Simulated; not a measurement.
Ideal-gas functions of `[Cl][GeH2][Br]` at 500 K and 1 bar, from a frequency run at PBE0-D4/def2-TZVP.

Molar mass 189.98 g/mol, point group Cs (symmetry number 1), electronic degeneracy 1, moments of inertia 74.799, 358.506, 426.571 u Å². Harmonic wavenumbers (cm⁻¹, unscaled): 124, 314, 433, 501, 638, 766, 849, 2188, 2203.

Use S(trans) = R[1.5 ln M + 2.5 ln T − 1.1517]; rotational temperatures θ = 24.2544 K / I; S(rot) = R[ln(√π/σ · √(T³/θAθBθC)) + 1.5]; for each mode x = 1.438777 ν̃/T, S = R[x/(eˣ − 1) − ln(1 − e⁻ˣ)] and H = RT x/(eˣ − 1); 1 cm⁻¹ = 0.0119627 kJ/mol; R = 8.31446 J/(mol·K).

Question: By hand: the entropy, in J/(mol·K).

Answer: Translation 185.0. Rotation: θ = 0.3243, 0.0677, 0.0569 K, giving 122.5. Vibration, mode by mode: 16.93, 9.43, 7.00, 5.96, 4.34, 3.25, 2.69, 0.11, 0.11, in all 49.8. Electronic 0.0. Sum 357.3 J/(mol·K).

Question: By hand: H − E and G − E in kJ/mol, counted from the electronic energy.

Answer: Zero-point energy ½ × 8016 × 0.0119627 = 47.9; thermal vibration 13.6; translation, rotation and pV give 4 RT = 16.6. H − E = 78.1 kJ/mol, and G − E = 78.1 − 500 × 357.3/1000 = -100.6 kJ/mol.

Vibration gives 14 % of the entropy, 16.9 J/(mol·K) of it from the mode under 150 cm⁻¹: soft modes count most, and the harmonic formula is weakest for them.

Wall times of runs on this molecule (5 atoms): PBE0-D4/def2-TZVP relaxation, 17 s; PBE0-D4/def2-TZVP vibrational analysis, 70 s. They ran on 2 threads (processor not recorded). The program was a development build.
